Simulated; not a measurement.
Results at the PBE0-D4/def2-TZVP geometry: HOMO–LUMO gap (B3LYP/def2-TZVPP) 4.78 eV; HOMO–LUMO gap (PBE/def2-TZVPP) 3.13 eV; LUMO energy (B3LYP/def2-TZVPP) -0.88 eV.

Which molecule gave them?
A. `CC([SiH3])(Cl)Cl`
B. `CNC(C)=S`
C. `N/C=C/CS`
D. `C/C(S)=C/N`

B. The others give `CC([SiH3])(Cl)Cl`: 7.33, 5.44, -0.58; `C/C(S)=C/N`: 5.80, 4.21, 0.07; `N/C=C/CS`: 6.10, 4.50, 0.30.

B3LYP here is the variant with VWN-RPA as its local correlation; programs differ in this.

Wall time of a run on species here: PBE0-D4/def2-TZVP vibrational analysis, 3.5 min. It ran on 4 threads of Arm Neoverse V1. Shared host; development build.
